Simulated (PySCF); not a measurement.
Compound: C₅H₇N₂O (charge +1).
Atom-mapped SMILES: `[CH3:1][C:2](=[O:3])[c:4]1[cH:5][nH+:6][cH:7][nH:8]1` (hydrogens: H9, H10, H11 on C1; H12 on C5; H13 on N6; H14 on C7; H15 on N8)

Computed geometry: GFN2-xTB, gas phase.

(1) What internal coordinates does the optimisation give?

Results:

(1) 
| bond | length (Å) |
| --- | --- |
| C1–C2 | 1.486 |
| C2=O3 | 1.202 |
| C2–C4 | 1.504 |
| C4–C5 | 1.370 |
| C5–N6 | 1.361 |
| N6–C7 | 1.332 |
| C7–N8 | 1.321 |
| C4–N8 | 1.370 |
| C1–H9, C1–H10, C1–H11 | 1.088 |
| C5–H12 | 1.072 |
| N6–H13 | 1.013 |
| C7–H14 | 1.075 |
| N8–H15 | 1.017 |

Bonds in one row agree within 0.01 Å and their mean is given. A selection of angles:
| angle | degrees |
| --- | --- |
| C1–C2–O3 | 126.7 |
| C1–C2–C4 | 116.2 |
| O3–C2–C4 | 117.1 |
| C2–C4–C5 | 135.6 |
| C2–C4–N8 | 118.2 |
| C5–C4–N8 | 106.2 |
| C4–C5–N6 | 106.9 |
| C5–N6–C7 | 109.3 |
| N6–C7–N8 | 108.1 |
| C4–N8–C7 | 109.6 |
| H13–N6–C5 | 125.2 |
| H13–N6–C7 | 125.5 |
| H15–N8–C7 | 128.7 |
| H15–N8–C4 | 121.7 |

Torsions: C1–C2–C4–C5 0° (synperiplanar).

C7 (aromatic CH next to a ring nitrogen) is planar (angles 126.2°, 125.7° and 108.1°, sum 360.0°, 0.00 Å off the plane of its three neighbours). The 8 heavy atoms lie in one plane (0.000 Å rms). Of the pairs four or more bonds apart, O3···H15 is among the closest relative to their van der Waals radii: 2.41 Å, 89 % of the sum of Bondi's values. C2 (ketone carbonyl carbon) is planar (angles 126.7°, 117.1° and 116.2°, sum 360.0°, 0.00 Å off the plane of its three neighbours). The C–C distances run from 1.370 Å (C4–C5, aromatic) to 1.504 Å (C2–C4, drawn single), a spread of 0.134 Å. The C–N distances run from 1.321 Å (C7–N8, aromatic) to 1.370 Å (C4–N8, aromatic), a spread of 0.049 Å. The 5-membered ring C4–C5–N6–C7–N8 has internal angles of 106.2° to 109.6° (sum 540°, against 540° for a flat polygon); it is planar, 0.00 Å rms from its mean plane, widest ring torsion 0°.

Point group: Cs (every atom within 0.08 Å of its image). GFN2-xTB frequencies: not computed here.

One conformer stands for the species.

Cost: the B3LYP/pcJ-1 indirect spin-spin coupling run behind this (15 atoms in its input) took 86 s of wall time on one thread (processor not recorded).
